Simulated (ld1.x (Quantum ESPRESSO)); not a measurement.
# PBE PAW dataset for Kr, scalar-relativistic all-electron reference.

ld1.x (Quantum ESPRESSO) 7.5 input, shortened:

```
&input
   title='Kr', zed=36., rel=1, dft='PBE', iswitch=3,
   config='[Ar] 3d10 4s2 4p5'
 /
 &inputp
   pseudotype=3, lpaw=.true., tm=.true., lloc=-1, rcloc=1.45,
   nlcc=.true., rcore=0.60,
   which_augfun='PSQ', rmatch_augfun_nc=.true.
 /
6
4S  1  0   2.00   0.00  0.80  1.10  0.0
4S  1  0   0.00  -1.60  0.80  1.10  0.0
4P  2  1   5.00   0.00  1.25  1.60  0.0
4P  2  1   0.00  -1.05  1.25  1.60  0.0
3D  3  2  10.00   0.00  0.55  0.65  0.0
3D  3  2   0.00  -6.55  0.55  0.65  0.0
 &test
   configts(1)='3d10 4s2 4p5'
 /
```

All-electron outer shells of the reference configuration (PBE, scalar-relativistic, ld1.x):

| shell | level (eV) | outermost node (bohr) | outermost maximum (bohr) |
| --- | --- | --- | --- |
| 3p | -207.10 | 0.20 | 0.46 |
| 3d | -93.30 | – | 0.41 |
| 4s | -33.98 | 0.64 | 1.32 |
| 4p | -19.55 | 0.67 | 1.52 |

Problem. Is a potential produced?

Solution. No. ld1.x (Quantum ESPRESSO) 7.5 stopped with "compute_chi: chi too large beyond r_c": the function χ = (ε − T − V_loc)φ does not vanish beyond the cutoff radius.

The calculation behind this lasted 0.12 s of wall time on one thread (processor not recorded).
